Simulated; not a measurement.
Reactions of C$_{3}$H$_{9}$BrInN, SMILES `C[N](C)[In]([CH3])[Br]`.

Calculated with an electronic-structure code (gas phase, PBE0-D4/def2-TZVP geometries, no zero-point term in ΔE). CCSD(T)/CBS is the MP2 limit (def2-TZVPP, def2-QZVPP) plus CCSD(T) − MP2 in def2-TZVPP, frozen cores. This one scheme is used for every species. DFT in def2-TZVPP. def2 core potentials past Kr. For Br, Ge, In outer-core shells are correlated without core-valence functions, which leaves a few kJ/mol of doubt a bond. Scalar relativity is left out up to krypton. Each species was taken in one conformer, which may not be the lowest.

| reaction | PBE0-D4 (kJ/mol) | PBE-D4 (kJ/mol) | ωB97M-V (kJ/mol) | HF/CBS(def2) (kJ/mol) | CCSD(T)/CBS(def2) (kJ/mol) |
| --- | --- | --- | --- | --- | --- |
| `C[N](C)[In]([CH3])[Br]` + `[SiH3]OBCl` → `C[N](C)[In]([CH3])[O][SiH3]` + `ClBBr` | 162 | 153 | 163 | 183 | 155 |
| `C[N](C)[In]([CH3])[Br]` + H₂O → `[CH3][In]([OH])[Br]` + `CNC` | -23 | -25 | -25 | -43 | -15 |
| `C[N](C)[In]([CH3])[Br]` + `N[SiH](S)Cl` → `C[N](C)[InH][Br]` + `CN[SiH](S)Cl` | 62 | 62 | 64 | 57 | 71 |
| `C[N](C)[In]([CH3])[Br]` + NH₃ → `[CH3][In]([NH2])[Br]` + `CNC` | -1 | 2 | -2 | -18 | 6 |
| `C[N](C)[In]([CH3])[Br]` + `[OH][InH][Cl]` → `[CH3][In]([Cl])[Br]` + `C[N](C)[InH][OH]` | 8 | 8 | 9 | 6 | 9 |
| `C[N](C)[In]([CH3])[Br]` + `C[O][GeH]([OH])[F]` → `C[O][GeH]([F])[O]C` + `C[N](C)[InH][Br]` | 84 | 84 | 84 | 69 | 92 |
| `C[N](C)[In]([CH3])[Br]` → `[CH3][InH][Br]` + `C=NC` | 131 | 123 | 121 | 82 | 134 |
| `C[N](C)[In]([CH3])[Br]` + HBr → `[CH3][In]([Br])[Br]` + `CNC` | -132 | -123 | -129 | -163 | -120 |
| `C[N](C)[In]([CH3])[Br]` + HCl → `[CH3][In]([Cl])[Br]` + `CNC` | -113 | -106 | -112 | -144 | -100 |
| `C[N](C)[In]([CH3])[Br]` + H₂S → `[CH3][In]([SH])[Br]` + `CNC` | -90 | -84 | -85 | -103 | -75 |

Largest T1 diagnostic: 0.016, for `C[N](C)[InH][OH]`.

Wall-clock times of runs on species here (2 to 19 atoms): PBE-D4/def2-TZVPP single point (24 runs), 0.2 to 25 s each on 2 to 4 threads, plus one NVIDIA H100 GPU for 5 of the runs; PBE0-D4/def2-TZVP vibrational analysis (19 runs), 0.8 s to 5 min each on 2 to 4 threads, plus one NVIDIA H100 GPU for 3 of the runs. They ran on various AMD EPYC, Arm Neoverse and Intel Xeon processors (where recorded). Some hosts and some GPUs were shared, so the times are rough. The program was a development build.
